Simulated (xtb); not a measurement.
xtb input (GFN2-xTB):

```bash
xtb mol.xyz --gfn 2 --sp --chrg 0 --uhf 0
```
mol.xyz:
```
2

Rb    -0.00000000    -0.00000000    -1.92032908
I      0.00000000     0.00000000     1.34060710
```

End of the output:

```
         :::::::::::::::::::::::::::::::::::::::::::::::::::::
         ::                     SUMMARY                     ::
         :::::::::::::::::::::::::::::::::::::::::::::::::::::
         :: total energy              -4.098978908615 Eh    ::
         :: gradient norm              0.000851580755 Eh/a0 ::
         :: HOMO-LUMO gap              2.236780697365 eV    ::
         ::.................................................::
         :: SCC energy                -4.102781501933 Eh    ::
         :: -> isotropic ES            0.052360003159 Eh    ::
         :: -> anisotropic ES          0.005037550057 Eh    ::
         :: -> anisotropic XC         -0.001559215546 Eh    ::
         :: -> dispersion             -0.000623701795 Eh    ::
         :: repulsion energy           0.003802593318 Eh    ::
         :: add. restraining           0.000000000000 Eh    ::
         :: total charge              -0.000000000000 e     ::
         :::::::::::::::::::::::::::::::::::::::::::::::::::::

           -------------------------------------------------
          |                Property Printout                |
           -------------------------------------------------

    * Orbital Energies and Occupations

         #    Occupation            Energy/Eh            Energy/eV
      -------------------------------------------------------------
         1        2.0000           -0.6487975             -17.6547
         2        2.0000           -0.3645914              -9.9210
         3        2.0000           -0.3490360              -9.4978
         4        2.0000           -0.3490360              -9.4978 (HOMO)
         5                         -0.2668358              -7.2610 (LUMO)
         6                         -0.1166561              -3.1744
Note: The following floating-point exceptions are signalling: IEEE_UNDERFLOW_FLAG IEEE_DENORMAL
normal termination of xtb
         7                         -0.1166561              -3.1744
         8                          0.1224956               3.3333
         9                          0.1288032               3.5049
        10                          0.1288032               3.5049
        11                          0.1308733               3.5612
        12                          0.1308733               3.5612
        13                          0.2535467               6.8994
      -------------------------------------------------------------
                  HL-Gap            0.0822002 Eh            2.2368 eV
             Fermi-level           -0.3079359 Eh           -8.3794 eV

     #   Z          covCN         q      C6AA      α(0)
     1  37 Rb       0.730     0.478   392.746    65.357
     2  53 I        0.730    -0.478   408.059    34.875

 Mol. C6AA /au·bohr⁶  :       1510.995179
 Mol. C8AA /au·bohr⁸  :     257680.784397
 Mol. α(0) /au        :        100.231343

Wiberg/Mayer (AO) data.
largest (>0.10) Wiberg bond orders for each atom

 ---------------------------------------------------------------------------
     #   Z sym  total        # sym  WBO       # sym  WBO       # sym  WBO
 ---------------------------------------------------------------------------
     1  37 Rb   0.920 --     2 I    0.920
     2  53 I    0.920 --     1 Rb   0.920
 ---------------------------------------------------------------------------

Topologies differ in total number of bonds
Writing topology from bond orders to xtbtopo.mol

molecular dipole:
                 x           y           z       tot (Debye)
 q only:        0.000       0.000      -2.946
   full:        0.000      -0.000      -4.559      11.589
molecular quadrupole (traceless):
                xx          xy          yy          xz          yz          zz
 q only:       -1.614       0.000      -1.614       0.000       0.000       3.227
  q+dip:       -3.750       0.000      -3.750       0.000       0.000       7.499
   full:       -2.689       0.000      -2.689      -0.000       0.000       5.377

           -------------------------------------------------
          | TOTAL ENERGY               -4.098978908615 Eh   |
          | GRADIENT NORM               0.000851580755 Eh/α |
          | HOMO-LUMO GAP               2.236780697365 eV   |
           -------------------------------------------------

------------------------------------------------------------------------
------------------------------------------------------------------------
 total:
 SCF:
```
